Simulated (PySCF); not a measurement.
Zero-point energy (kcal/mol) of eight silicon and germanium compounds: PBE-D3(BJ) beside B3LYP-D3(BJ), computed with PySCF for isolated molecules in the bases named; differences from unrounded values. The eight are the first of their class met in an unordered collection, after screening for sound electronic states; none was chosen by its value. Each level has its own optimised geometry.

| molecule | basis | B3LYP-D3(BJ) |
|---|---|---|
| Si(Cl)2(H)(SeH) (Cl₂H₂SeSi), SMILES Cl[SiH](Cl)[SeH] | def2-SVP | 12.98 |
| CH₅ClFNSi, SMILES N[Si@@H](Cl)CF | def2-SVP | 41.70 |
| CH8O2Si2, SMILES C(O)[SiH2]O[SiH3] | def2-SVP | 55.87 |
| C4H8Si, SMILES C([SiH3])(=C=C)C | def2-SVP | 62.00 |
| 3-chloro-1H-silole (C4H5ClSi), SMILES C1=C[SiH2]C=C1Cl | def2-SVP | 45.62 |
| C₂H₈FNSi₂, SMILES [SiH3][C@@H](F)/N=C\[SiH3] | def2-SVP | 57.28 |
| Ge(F)2(Br)(NH2) (BrF2GeH2N), SMILES [NH2][Ge]([F])([F])[Br] | def2-SVP | 19.62 |
| Si(All)(F)(H)2 (C3H7FSi), SMILES C=CC[SiH2]F | def2-SVP | 56.52 |

Problem. Estimate the PBE-D3(BJ) values and say how PBE-D3(BJ) differs from B3LYP-D3(BJ) over the set. (An estimate is asked for; the answer gives what the named calculation found.)

Solution. 
| molecule | PBE-D3(BJ) | difference |
|---|---|---|
| Si(Cl)2(H)(SeH) (Cl₂H₂SeSi), SMILES Cl[SiH](Cl)[SeH] | 12.59 | -0.39 |
| CH₅ClFNSi, SMILES N[Si@@H](Cl)CF | 40.59 | -1.10 |
| CH8O2Si2, SMILES C(O)[SiH2]O[SiH3] | 54.17 | -1.70 |
| C4H8Si, SMILES C([SiH3])(=C=C)C | 60.22 | -1.78 |
| 3-chloro-1H-silole (C4H5ClSi), SMILES C1=C[SiH2]C=C1Cl | 44.25 | -1.37 |
| C₂H₈FNSi₂, SMILES [SiH3][C@@H](F)/N=C\[SiH3] | 55.35 | -1.94 |
| Ge(F)2(Br)(NH2) (BrF2GeH2N), SMILES [NH2][Ge]([F])([F])[Br] | 19.16 | -0.46 |
| Si(All)(F)(H)2 (C3H7FSi), SMILES C=CC[SiH2]F | 54.94 | -1.57 |
PBE-D3(BJ) lies below B3LYP-D3(BJ) in 8 and above it in 0 of the eight; the mean signed difference is -1.29 and the largest -1.94 kcal/mol.
